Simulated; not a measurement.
All-electron atom: Db in [Rn] 5f14 6d3 7s2 (the NIST ground configuration). All-electron calculation, Dirac Kohn-Sham, PBE, spin-unpolarised, spherical densities, finite nucleus; open shells fill j = l - 1/2 first; Fermi nuclear charge, rms radius 5.96 fm (estimated from 0.836 A^(1/3) + 0.57 fm). Program: a radial shooting solver on a logarithmic mesh with Libxc functionals.

Normalised radial functions P(r) = r R(r) (large component), r in bohr:

r,6p1/2,5f7/2
0.00145,0.0354,0.0000
0.001981,0.0459,0.0000
0.002728,0.0603,0.0000
0.003757,0.0795,0.0000
0.005132,0.1040,0.0000
0.007068,0.1354,0.0001
0.009656,0.1704,0.0003
0.0133,0.2037,0.0008
0.01831,0.2185,0.0026
0.02502,0.1900,0.0075
0.03445,0.0885,0.0210
0.04707,-0.0822,0.0535
0.06481,-0.2581,0.1264
0.08926,-0.2726,0.2615
0.1219,-0.0153,0.4475
0.1679,0.3464,0.6080
0.2313,0.3230,0.5545
0.3159,-0.2122,0.1488
0.4351,-0.5907,-0.5211
0.5944,-0.1235,-1.0399
0.8186,0.7514,-1.1169
1.127,1.0812,-0.8251
1.54,0.7695,-0.4635
2.121,0.3195,-0.1960
2.921,0.0767,-0.0620
3.99,0.0101,-0.0143
5.495,0.0005,-0.0019
7.507,0.0000,-0.0001
10.34,0.0000,0.0000

6p1/2: eigenvalue -53.896 eV, 4 radial nodes at r = 0.0410, 0.124, 0.284, 0.622 bohr, <r> = 1.22 bohr, 90 % of the charge inside 1.76 bohr. 5f7/2: eigenvalue -20.754 eV, 1 radial node at r = 0.341 bohr, <r> = 0.917 bohr, 90 % of the charge inside 1.43 bohr.

Cost: the run behind this took 0.24 s on one thread (processor not recorded).
